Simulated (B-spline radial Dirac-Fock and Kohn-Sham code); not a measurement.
## Pu: input and output of one calculation

ΔSCF core binding energies without Breit or QED terms, calculated with a radial finite-basis atomic code.

Input (task.json):

```json
{"items": [{"Z": 94, "q": 0, "cfg": [[1, 0, 2], [2, 0, 2], [2, 1, 6], [3, 0, 2], [3, 1, 6], [3, 2, 10], [4, 0, 2], [4, 1, 6], [4, 2, 10], [4, 3, 14], [5, 0, 2], [5, 1, 6], [5, 2, 10], [5, 3, 6], [6, 0, 2], [6, 1, 6], [7, 0, 2]], "A": 244, "rrms": 5.8948, "do": "settings", "holes": ["K", "L3", "M5"],
  "settings": [{"rel": "dirac", "method": "hf", "nuc": "fermi", "radius_factor": 1.0, "rmax": 45.0, "h": 0.3, "order": 5, "points": 10, "c_factor": 1.0, "maxit": 60, "damp": 0.8, "ndamp": 3, "tol": 0.0001}]}]}
```

Command: `python xray2_run.py task.json out`

Ground-state iterations:

```
iter   energy (Ha)        error
   1   -29643.16849837  4.00e+00
   2   -29650.40128393  4.90e-01
   3   -29652.82927471  3.63e-01
   4   -29654.19264183  2.60e-01
   5   -29642.96831854  4.64e-01
   6   -29655.43745291  1.08e-01
   7   -29655.70238931  5.96e-02
   8   -29655.82524748  1.80e-02
   9   -29655.83618027  4.82e-03
  10   -29655.83748406  1.35e-03
  11   -29655.83762443  1.83e-04
  12   -29655.83762689  4.97e-05
  13   -29655.83762705  3.70e-06
```

The ground state converged in 13 iterations, with total energy -29655.83763 Ha, virial ratio 1.80880 and highest orbital energy -5.14 eV. ΔSCF binding energies: K (1s) 122578.1 eV, L3 (2p3/2) 18121.4 eV, M5 (3d5/2) 3787.9 eV.
